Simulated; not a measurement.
These are the eigenvalues of the occupied orbitals of an atom or ion with whole-number occupations (hartree). Calculated with a radial shooting solver on a logarithmic mesh with Libxc functionals: Dirac Kohn-Sham, BP86, spin-unpolarised, spherical densities, finite nucleus; Fermi nuclear charge, rms radius of each element as measured or else 0.836 A^(1/3) + 0.57 fm.

1s1/2: -7032.488
2s1/2: -1428.748
2p1/2: -1393.539
2p3/2: -995.0362
3s1/2: -382.7345
3p1/2: -365.0946
3p3/2: -268.8148
3d3/2: -240.7287
3d5/2: -224.2748
4s1/2: -109.3363
4p1/2: -100.6280
4p3/2: -73.22544
4d3/2: -59.57879
4d5/2: -55.15206
4f5/2: -37.24619
4f7/2: -35.94492
5s1/2: -28.47055
5p1/2: -24.56753
5p3/2: -16.73704
5d3/2: -11.02631
5d5/2: -9.91742
6s1/2: -5.36558
6p1/2: -3.95854
5f5/2: -3.19611
5f7/2: -2.96321
6p3/2: -2.32522
6d3/2: -0.73042
7s1/2: -0.63162
6d5/2: -0.60084
6f5/2: -0.01798

Which element is it, and in what charge state? The configuration may be excited. Open shells, if any, fill j = l - 1/2 first.

Answer. Z = 112, copernicium, charge 0: Cn in [Hg] 5f14 6p5 6d10 7s2 6f1. The list shows which subshells hold electrons but not how many an open one holds; the 1s level, -7032.5 hartree, gives Z - s = 118.6 by -(Z - s)^2/2, which with screening and relativity narrows Z to a few neighbours, and the depths of the outer levels then fix element, charge and occupations together.

Cost: the calculation behind this took 0.66 s on one thread (processor not recorded).
